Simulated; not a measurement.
Reaction (formal exchange of groups at the Si–O bond): `O[SiH2]O[SiH2]Cl` + `COC=O` → `O=COC[SiH2]Cl` + `O[SiH2]O`

Calculated with an electronic-structure code (gas phase, PBE0-D4/def2-TZVP geometries, no zero-point term in ΔE). CBS: MP2 limit from def2 TZ/QZ plus the TZ coupled-cluster correction, frozen cores. Functionals use def2-TZVPP. B3LYP here is the variant with VWN-RPA as its local correlation; programs differ in this. One conformer a species, not always the lowest.

```json
{"level": "BLYP-D4", "ΔE (kJ/mol)": "132.6"}
{"level": "B3LYP-D4", "ΔE (kJ/mol)": "138.6"}
{"level": "r2SCANh-D4", "ΔE (kJ/mol)": "136.6"}
{"level": "r2SCAN0-D4", "ΔE (kJ/mol)": "138.8"}
{"level": "ωB97M-V", "ΔE (kJ/mol)": "134.8"}
{"level": "B3LYP", "ΔE (kJ/mol)": "137.5"}
{"level": "r2SCANh", "ΔE (kJ/mol)": "136.6"}
{"level": "HF/def2-QZVPP", "ΔE (kJ/mol)": "162.5"}
```

**Question.** What does CCSD(T)/CBS give? (Estimate.)

**Answer.** The program gave: +136.9 kJ/mol. The listed levels differ from it by -4.3, 1.7, -0.3, 1.9, -2.1, 0.6, -0.3, 25.6 kJ/mol.

Largest T1 diagnostic among the species: 0.015.

From BLYP to BHLYP (50 % exact exchange), in def2-TZVPP and without D4, ΔE moves by +16.0 kJ/mol. Leaving LDA and LC-ωPBE aside and taking each functional with its dispersion term where it has one, the values, not all of them listed here, spread over 29.3 kJ/mol, from revPBE-D4 to BHLYP-D4.

CCSD(T)/CBS has its own doubt, a few kJ/mol and more with outer-core shells, so smaller differences from it don't rank the levels.

Wall-clock times of runs on species here (7 to 11 atoms): revPBE-D4/def2-TZVPP single point (4 runs), 0.75 to 4.4 s each on 2 to 4 threads; LC-wPBE/def2-TZVPP single point (2 runs), 0.95 to 5.5 s each on 4 threads; B97M-V/def2-TZVPP single point (4 runs), 3.2 to 18 s each on 2 to 4 threads; CCSD(T)/def2-TZVPP single point (4 runs), 11 s to 5.5 min each on 2 to 4 threads. The processor was Arm Neoverse V1 (where recorded). Some hosts were shared, and the program was a development build.
